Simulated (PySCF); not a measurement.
# Computed properties of Ga(H)(F)2(HOMe) (CH5F2GaO), SMILES CO.[F][GaH][F] (of its parts, which are bonded in the computed structure), neutral, multiplicity 1

Ga(H)(F)2(HOMe) (CH5F2GaO), SMILES OC.[GaH]([F])[F] (of its parts, which are bonded in the computed structure), neutral, multiplicity 1. Geometry: PBE0-D3(BJ)/def2-SVP. The structure was generated by enumeration; whether it is a known compound was not checked. One conformer was computed; it need not be the lowest. All values are computed for the isolated molecule unless a solvent is named; none is compared with measurement here.

**Structure.** All 24 harmonic modes at PBE0-D3(BJ)/def2-SVP (PySCF) are real, so it is a minimum.

**Vibrations.** The strongest infrared lines (harmonic, unscaled, degenerate partners summed) lie at 3751 cm⁻¹ (152 km/mol, H 94 %), 592 cm⁻¹ (135 km/mol, H 91 %), 683 cm⁻¹ (109 km/mol, F 60 %, H 24 %, Ga 15 %). The softest mode is at 87 cm⁻¹ and the zero-point energy is 41.3 kcal/mol.

**Electronic structure.** M06-2X/def2-TZVP (PySCF) places the frontier levels at -10.83 and 0.82 eV, a gap of 11.65 eV, and gives a dipole moment of 3.98 D and a mean polarisability of 41.5 bohr³. PBE/def2-TZVP (PySCF) at the same geometry gives -7.80 and -0.82 eV, so its gap is 4.67 eV narrower. An orbital gap is neither the optical nor the fundamental gap.

**Excitations.** TDDFT-M06-2X/def2-SVPD (PySCF) has S1 at 8.61 eV (144 nm, f = 0.054, bright); the most intense of the 10 singlets computed lies at 9.56 eV (f = 0.28). T1 (TDA) is at 7.75 eV. TDDFT-PBE/def2-SVPD (PySCF) puts S1 at 7.11 eV. No vertical singlet excitation falls in the visible range (under 3.1 eV).

**NMR.** GIAO shifts at KT2/pcSseg-1 (PySCF) (non-relativistic, atoms alike by connectivity averaged): ¹³C at 56.1 ppm against TMS; ¹H from 2.3 to 5.2 ppm against TMS; ¹⁹F at -200.9 ppm against CFCl3.
